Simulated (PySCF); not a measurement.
# Computed data sheet: `C=C[C@H]([SiH3])C[SiH2]C[SiH3]`

C5H16Si3.
Structure used (GFN2-xTB), in Å, numbered top down from 1:
```xyz
24
C5H16Si3 angstrom
C     -3.3645   -0.2623    1.4350
C     -2.3116   -0.4247    0.6528
C     -1.4740    0.6789    0.1094
Si    -1.8894    0.9187   -1.7444
C      0.0185    0.4606    0.3838
Si     0.8277   -1.1258   -0.2835
C      2.6956   -1.0312    0.0614
Si     3.6297    0.4056   -0.7517
H     -3.6865    0.7158    1.7558
H     -3.9518   -1.0932    1.7880
H     -2.0127   -1.4181    0.3464
H     -1.7718    1.6070    0.6164
H     -0.9348    1.8672   -2.3235
H     -3.2464    1.4642   -1.8324
H     -1.8370   -0.3532   -2.4638
H      0.5665    1.3161   -0.0189
H      0.1721    0.4881    1.4679
H      0.3042   -2.3261    0.3907
H      0.6038   -1.2611   -1.7293
H      2.8586   -0.9918    1.1387
H      3.1428   -1.9669   -0.2727
H      3.2047    1.6840   -0.1739
H      3.3750    0.4148   -2.1938
H      5.0696    0.2531   -0.5175
```

Some functional groups and rings: C=C double bond, Si–H bond and C–Si bond.

**GFN2-xTB geometry**

```
Point group of the GFN2-xTB geometry                  : C1
Rotational constants A, B, C of the GFN2-xTB geometry : 1.952, 0.509, 0.451 GHz
```

From PBE0/pcSseg-1 ground state and GIAO shieldings, non-relativistic (PySCF):

```
Dipole moment                                               : 0.84 D
HOMO energy                                                 : -7.19 eV
LUMO energy                                                 : 0.09 eV
HOMO–LUMO gap                                               : 7.28 eV
Lowest Hirshfeld atomic charge                              : -0.25 e on C7
Highest Hirshfeld atomic charge                             : +0.34 e on Si6
13C chemical shifts (computed TMS as zero) by class         : 149.5 (C2), 118.2 (C1), 31.9 (C3), 18.3 (C5), -13.5 (C7) ppm
1H chemical shifts (computed TMS as zero) by class          : 6.21 (H11), 5.38 (H9), 5.13 (H10), 4.62 (H18), 4.42 (H19), 3.98 (H22/H23/H24), 3.84 (H13/H14/H15), 2.51 (H12), 1.35 (H16), 1.27 (H17), -0.20 (H21), -0.30 (H20) ppm
Isotropic shieldings of nuclei other than C and H, by class : 398 (Si6), 411 (Si4), 423 (Si8) ppm
Mayer bond orders between heavy atoms                       : C1–C2 1.99, C2–C3 0.99, C3–Si4 0.87, C3–C5 1.02, C5–Si6 0.90, Si6–C7 0.92, C7–Si8 0.92
```

Monoisotopic mass from the formula: 160.0560 u.

In atomic units the dipole is 0.33 e·bohr (1 au = 2.5417 D). With B = h/(8π²I), that is 505.379 GHz u Å² over I, the principal moments of inertia are 259.0, 992.4 and 1121.0 u Å² (most abundant isotopes). A dipole of 0.84 D is allowed in C1, and pure rotational transitions are dipole-allowed. The rotational constants make it an asymmetric top with κ = (2B − A − C)/(A − C) = -0.92, nearer the prolate limit (−1).

Geometry: GFN2-xTB, one conformer, isolated molecule. NMR classes are plain means over equivalent atoms (diastereotopic ones count apart unless rotation or inversion swaps them), as if these changed places fast; in this geometry the members of some classes differ.

Timing: the PBE0/pcSseg-1 NMR shielding run behind this (24 atoms in its input) took 1.8 min of wall time on one thread of Arm Neoverse N1, with a peak memory of 1.1 GiB. The host was shared with other jobs, which can slow a run.
